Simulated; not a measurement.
Molecular dynamics of ClFGeH2

The input (input.yaml):

```yaml
crystal:
  periodic: [false, false, false]
  atoms:
    - { symbol: Ge, position_ang: [-0.267486, 0.056809, 0.344456] }
    - { symbol: H, position_ang: [0.982914, -0.053045, 1.398372] }
    - { symbol: F, position_ang: [1.771077, -0.039088, 0.365831] }
    - { symbol: H, position_ang: [-0.555783, 1.194482, -0.672082] }
    - { symbol: Cl, position_ang: [-0.930321, -1.705857, -0.728577] }
basis:
  gaussian: { orbitals: def2-TZVP }
hamiltonian:
  xc: b3lyp
  dispersion: d4
md:
  timestep: 0.5
  n_steps: 200
  ensemble: nve
  temperature: 300.0
  initial_velocities: maxwell_boltzmann
  seed: 11853
```

Launched with:

```bash
$ dft run input.yaml --threads 4 --pin off --max-ram 5120MiB --backend cpu --events-out ev --progress --plain --runs-dir out
```

It starts at the highest image of a converged band. Of that band: Neighbouring images differ by up to 1.7 eV, so the band resolves the path poorly. A vibrational analysis at the climbing image gives one clearly imaginary mode, 1354i cm⁻¹: a first-order saddle point.

Output, in part (step lines, the closing report, with atoms numbered from 0):

```
md step     0: t =     0.00 fs  T =   300.0 K  F+E_penalty+E_count = -71793.35886729 eV  E_kin = 0.116334 eV  conserved = -71793.24253329 eV  (28 SCF iters)
md step     1: t =     0.50 fs  T =   299.7 K  F+E_penalty+E_count = -71793.35876022 eV  E_kin = 0.116237 eV  conserved = -71793.24252339 eV  (31 SCF iters)
md step     2: t =     1.00 fs  T =   298.8 K  F+E_penalty+E_count = -71793.35838399 eV  E_kin = 0.115884 eV  conserved = -71793.24249971 eV  (30 SCF iters)
md step     3: t =     1.50 fs  T =   298.2 K  F+E_penalty+E_count = -71793.35811291 eV  E_kin = 0.115648 eV  conserved = -71793.24246449 eV  (30 SCF iters)
md step     4: t =     2.00 fs  T =   299.4 K  F+E_penalty+E_count = -71793.35851083 eV  E_kin = 0.116090 eV  conserved = -71793.24242075 eV  (30 SCF iters)
md step     5: t =     2.50 fs  T =   304.1 K  F+E_penalty+E_count = -71793.36028712 eV  E_kin = 0.117916 eV  conserved = -71793.24237116 eV  (30 SCF iters)
md step     6: t =     3.00 fs  T =   314.4 K  F+E_penalty+E_count = -71793.36425429 eV  E_kin = 0.121936 eV  conserved = -71793.24231831 eV  (30 SCF iters)
md step     7: t =     3.50 fs  T =   332.7 K  F+E_penalty+E_count = -71793.37128873 eV  E_kin = 0.129025 eV  conserved = -71793.24226405 eV  (30 SCF iters)
[... lines left out ...]
Total energy: -71795.01969595 eV, -2638.4183094140 hartree
Atom 0 at    -0.204866     0.066131     0.375723 Å, force    -2.685532     0.842945    -0.957423 eV/Å
Atom 1 at    -0.783602     0.071631     1.776980 Å, force    -0.059113    -0.137839     0.252634 eV/Å
Atom 2 at     1.414706    -0.088853     0.195007 Å, force     4.788735    -1.425020     0.627795 eV/Å
Atom 3 at     0.106645     1.387663    -0.375423 Å, force    -1.708499     0.294311    -0.126238 eV/Å
Atom 4 at    -0.836235    -1.707325    -0.720290 Å, force    -0.335592     0.425603     0.203233 eV/Å
Dipole moment:    -0.293825     0.296045     0.303769 e Å
```

The steps, from the saved trajectory:

```
time (fs)  T (K)  potential energy less start (eV)  conserved less start (meV/atom)
      0.0    300                             0.000                             0.00
      3.0    314                            -0.005                             0.04
      6.0    624                            -0.125                             0.10
      9.0   1642                            -0.520                             0.08
     12.0   3394                            -1.200                            -0.07
     15.0   4868                            -1.774                            -0.40
     18.0   4746                            -1.725                            -0.20
     21.0   4141                            -1.490                            -0.08
     24.0   3899                            -1.396                            -0.12
     27.0   3693                            -1.317                            -0.32
     30.0   2432                            -0.828                            -0.21
     33.0   1582                            -0.497                            -0.02
     36.0   2051                            -0.680                            -0.22
     39.0   2551                            -0.873                            -0.04
     42.0   3918                            -1.404                            -0.16
     45.0   5374                            -1.969                            -0.30
     48.0   5787                            -2.130                            -0.32
     51.0   4772                            -1.735                            -0.15
     54.0   3166                            -1.111                            -0.02
     57.0   1982                            -0.652                             0.06
     60.0   1666                            -0.530                            -0.08
     63.0   1349                            -0.407                            -0.04
     66.0   1444                            -0.444                            -0.08
     69.0   1656                            -0.527                            -0.18
     72.0   1397                            -0.425                             0.07
     75.0   2129                            -0.709                             0.05
     78.0   3766                            -1.345                            -0.18
     81.0   4931                            -1.796                            -0.14
     84.0   5645                            -2.075                            -0.39
     87.0   5068                            -1.851                            -0.32
     90.0   3379                            -1.195                            -0.21
     93.0   1630                            -0.516                            -0.07
     96.0   1174                            -0.338                             0.26
     99.0   3646                            -1.300                            -0.39
```

All steps were run. The conserved energy stayed within 0.62 meV per atom of its start (net change -0.61 meV per atom), so the integration is sound. The kinetic energy rose, since the run started high on the potential surface and went downhill. A run of 0.1 ps of so small a system gives no equilibrium averages. The orbitals stay closed-shell, which can raise the energy where a bond breaks towards radicals; this wasn't checked here.

Between its relaxed ends the band would form H2–F3 and break Ge1–H2, Ge1–F3. These pairs go: H2–F3 1.30 → 2.71 Å, Ge1–H2 1.64 → 1.52 Å, Ge1–F3 2.04 → 1.64 Å. In the last frame they stand as before the step (other bonds may differ from the relaxed reactants and products). It ends as one piece, ClFGeH2. Pairs count as bonded within 1.25 times the sum of covalent radii (0.12 Å more for H–H).

Last frame:

```xyz
5
Properties=species:S:1:pos:R:3
Ge -0.205 0.066 0.376
H -0.784 0.072 1.777
F 1.415 -0.089 0.195
H 0.107 1.388 -0.375
Cl -0.836 -1.707 -0.720
```

The run took 3.5 min on 4 threads of Arm Neoverse V2, on a shared host, peak memory 0.27 GiB.
